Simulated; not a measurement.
AgI, charge +2, singlet, geometry from GFN2-xTB of the parent state (such geometries of metal compounds can be far from the true shape) (the multiplicity is a formal guess) (core potentials on Ag, I).

The program was given this input:
Input:
```yaml
crystal:
  periodic: [false, false, false]
  atoms:
    - {symbol: Ag, position_ang: [-0.00000000, -0.00000000, -1.41075553]}
    - {symbol: I, position_ang: [0.00000000, 0.00000000, 1.25104736]}
basis:
  gaussian:
    orbitals: def2-SVP
hamiltonian:
  xc: r2scan
total_charge: 2
```

Q: Estimate the total energy that R2SCAN/def2-SVP returns for this input.

A: -443.8940 Eh

Q: Predict the number of basis functions from R2SCAN/def2-SVP.

A: 57

Q: Roughly what does it cost on one core?

A: about 12 core-seconds (a rough figure).
